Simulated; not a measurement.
`[OH][Al]([OH])[F]` + `CBC([SiH3])Cl` → `C[BH][Al]([OH])[F]` + `OC([SiH3])Cl`  (redistribution)

Program: an electronic-structure code. Geometries: PBE0-D4/def2-TZVP. ΔE: electronic, gas phase. CCSD(T)/CBS is the MP2 limit (def2-TZVPP, def2-QZVPP) plus CCSD(T) − MP2 in def2-TZVPP, frozen cores. Each species was taken in one conformer, which may not be the lowest.

```csv
species,HF/CBS(def2) energy (Eh)
`[OH][Al]([OH])[F]`,-492.60012
`CBC([SiH3])Cl`,-853.59838
`C[BH][Al]([OH])[F]`,-481.93735
`OC([SiH3])Cl`,-864.16168
```

Problem. Work out ΔE.

Solution. ΔE = (-481.93735) + (-864.16168) − (-492.60012) − (-853.59838) = 0.09947 Eh = +62.4 kcal/mol. CCSD(T)/CBS gives +63.4 kcal/mol.

Largest T1 diagnostic among the species: 0.012.

In def2-TZVPP, CCSD(T) changes the Hartree–Fock value by +0.9 kcal/mol (the triples alone add −0.2 kcal/mol) and MP2 changes it by +5.2 kcal/mol. The D4 term adds +1.5 kcal/mol with B3LYP and +0.8 kcal/mol with PBE0; it sums over pairs of atoms, weighted by their polarisabilities, and B3LYP, whose exchange is more repulsive, gets the larger term.

B3LYP here is the variant with VWN-RPA as its local correlation; programs differ in this.

Wall times of runs on species here (6 to 13 atoms): PBE0-D4/def2-TZVPP single point (4 runs), 2.3 to 3.7 s each; PBE0-D4/def2-TZVP vibrational analysis (3 runs), 79 s to 2.4 min each. They ran on 2 to 4 threads of Arm Neoverse V1 or Arm Neoverse V2 (where recorded). Some hosts were shared with other jobs. The program was a development build.
